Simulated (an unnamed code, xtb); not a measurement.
C5H11AlO: which of two isomers lies lower

We compare I, `C[O][Al]1[CH2]CC[CH2]1`, a singlet, with II, `C[C@@H]1CCC[O][AlH]1`, a singlet. Both are isolated molecules in the gas phase, relaxed with B3LYP/def2-SVP; the shapes shown needn't be the lowest conformers.

I (Å):

```xyz
18

C     0.9715    4.4511    1.0182
C    -1.1093    0.4565    0.0806
C    -1.0321   -0.4064   -1.2054
C     0.4245   -0.5249   -1.7279
C     1.0956    0.8659   -1.8669
Al    0.2911    1.7829   -0.3201
O     0.6828    3.2343    0.4274
H     0.0670    4.9174    1.4534
H     1.7078    4.3345    1.8356
H     1.3986    5.1661    0.2894
H    -0.8236   -0.1458    0.9648
H    -2.1264    0.8295    0.2808
H    -1.4581   -1.4147   -1.0569
H    -1.6451    0.0676   -1.9955
H     0.4355   -1.0898   -2.6771
H     1.0021   -1.1340   -1.0067
H     2.1946    0.8041   -1.9120
H     0.7763    1.3535   -2.8085
```

II (Å):

```yaml
atoms:
  - { symbol: C, position_ang: [1.6868, 3.8407, -1.5181] }
  - { symbol: C, position_ang: [0.9144, 2.5226, -1.3597] }
  - { symbol: C, position_ang: [-0.3869, 2.6971, -0.5349] }
  - { symbol: C, position_ang: [-1.1628, 1.3923, -0.2735] }
  - { symbol: C, position_ang: [-0.5123, 0.4506, 0.7491] }
  - { symbol: Al, position_ang: [1.8725, 0.9733, -0.5936] }
  - { symbol: O, position_ang: [0.8198, 0.0987, 0.4430] }
  - { symbol: H, position_ang: [2.5731, 3.7276, -2.1645] }
  - { symbol: H, position_ang: [1.0567, 4.6319, -1.9657] }
  - { symbol: H, position_ang: [2.0408, 4.2306, -0.5476] }
  - { symbol: H, position_ang: [0.6096, 2.1909, -2.3752] }
  - { symbol: H, position_ang: [-0.1461, 3.1685, 0.4381] }
  - { symbol: H, position_ang: [-1.0534, 3.4162, -1.0489] }
  - { symbol: H, position_ang: [-1.2990, 0.8514, -1.2298] }
  - { symbol: H, position_ang: [-2.1790, 1.6289, 0.0876] }
  - { symbol: H, position_ang: [-1.1165, -0.4725, 0.8295] }
  - { symbol: H, position_ang: [-0.5409, 0.9287, 1.7493] }
  - { symbol: H, position_ang: [3.3429, 0.4305, -0.7924] }
```

Quicker runs give these differences E(II) − E(I): GFN2-xTB −37.97 kJ/mol; HF/STO-3G −39.00 kJ/mol (at GFN2-xTB geometries); r2SCAN-D4/def2-SVP +3.81 kJ/mol (at GFN2-xTB geometries).

Q: Which of the two would you expect CCSD(T)/def2-SVP + ΔMP2/def2-TZVPP electronic energies to favour?

A: Too close to call at this level: CCSD(T)/def2-SVP + ΔMP2/def2-TZVPP gives E(II) − E(I) = −2.75 kJ/mol.

Level by level:

```csv
level,geometry,E(II) − E(I) (kJ/mol),departure from the last row (kJ/mol),"job, with rough time for the two"
GFN2-xTB,GFN2-xTB,−37.97,−35.22,optimisation
HF/STO-3G,GFN2-xTB,−39.00,−36.25,"single point, 0.46 s"
r2SCAN-D4/def2-SVP,GFN2-xTB,+3.81,+6.56,"single point, 5.1 s"
B3LYP/def2-SVP,B3LYP/def2-SVP,+1.47,+4.22,"optimisation, 49 s"
HF/def2-SVP,B3LYP/def2-SVP,+1.38,+4.13,part of the CCSD(T) run
MP2/def2-SVP,B3LYP/def2-SVP,−6.36,−3.61,part of the CCSD(T) run
CCSD(T)/def2-SVP,B3LYP/def2-SVP,−9.92,−7.17,single point
CCSD(T)/def2-SVP + ΔMP2/def2-TZVPP,B3LYP/def2-SVP,−2.75,,"single point, 1.8 min"
```

As drawn, II has 1 C–C, 1 Al–H in place of 1 C–Al, 1 C–H. Structure I has a 5-membered ring, II a 6-membered ring.

The largest departure from CCSD(T)/def2-SVP + ΔMP2/def2-TZVPP is that of HF/STO-3G, 36.25 kJ/mol. A small imaginary or near-zero mode remains, so no thermal terms are given. The last row adds to CCSD(T) the change of the MP2 difference between the two basis sets, here +7.17 kJ/mol.

The correlated steps freeze 11 core orbitals. Programs: unnamed code, xtb 6.7.1; the last row on 4 threads of Arm Neoverse V1 on a shared host.

Wall time of the runs with 18 atoms in the input: unnamed code (10 runs), 0.22 to 42 s each. They ran on 4 threads of Arm Neoverse V1. The times give a sense of scale. The machines were shared, so the times are rough. The unnamed code was a development build.
